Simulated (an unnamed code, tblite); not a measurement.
Cost and result up the ladder for Ta(NEt)(OSiH3)3 (C₂H₁₄NO₃Si₃Ta) (24 atoms). Total charge 0; singlet. Geometry: r2SCAN-D4/def2-SVP.

```xyz
24

Ta    0.921    0.180   -0.186
N    -0.614   -0.183    0.642
C    -1.877   -0.471    1.239
C    -3.004   -0.537    0.211
H    -1.819   -1.433    1.786
H    -2.115    0.298    2.000
H    -3.968   -0.761    0.697
H    -3.101    0.422   -0.322
H    -2.802   -1.322   -0.535
O     0.498    0.718   -1.985
Si   -0.594    1.056   -3.203
H     0.147    1.216   -4.486
H    -1.325    2.319   -2.891
H    -1.575   -0.062   -3.335
O     1.986   -1.425   -0.187
Si    2.272   -3.039    0.127
H     3.733   -3.237    0.357
H     1.839   -3.859   -1.043
H     1.517   -3.470    1.341
O     1.795    1.601    0.775
Si    1.977    2.740    1.981
H     2.161    4.084    1.361
H     3.178    2.403    2.798
H     0.769    2.761    2.859
```

The unnamed code on 2 threads of AMD EPYC 7R13 on a shared host and a share (18 GiB) of an NVIDIA H100 80GB HBM3; xTB runs through tblite. Times are rough, summed over both states, and most runs start from the orbitals of an earlier one. ωB97M-V/def2-TZVP serves as the yardstick here, not as an exact answer. The other state is a triplet at its own geometry.

In the def2 sets Ta takes a core potential; there is no spin–orbit coupling. The xTB rows come from tblite. Correlated methods freeze 21 core orbitals; core or outer-core shells of Ta are correlated, in sets that lack core-valence functions. Single mean-field runs in def2-TZVP are fitted with def2-universal-jkfit.

xTB has no spin-polarisation term.

```tsv
level	functions	wall time	triplet − singlet (eV)	difference from ωB97M-V/def2-TZVP (eV)
GFN2-xTB	74	-	1.87	-1.11
GFN1-xTB	88	-	2.98	0.00
LDA (SPW92)/def2-TZVP	421	8.8 s	3.23	0.25
BLYP-D4/def2-TZVP	421	9.7 s	2.88	-0.11
PBE0-D4/def2-TZVP	421	10 s	2.92	-0.07
PBE-D4/def2-TZVP (with forces)	421	13 s	2.98	0.00
RPA@PBE/def2-TZVP	421	16 s	3.07	0.09
r2SCAN-D4/def2-TZVP (with forces)	421	17 s	2.81	-0.18
ωB97M-V/def2-TZVP	421	21 s	2.98	0.00
```
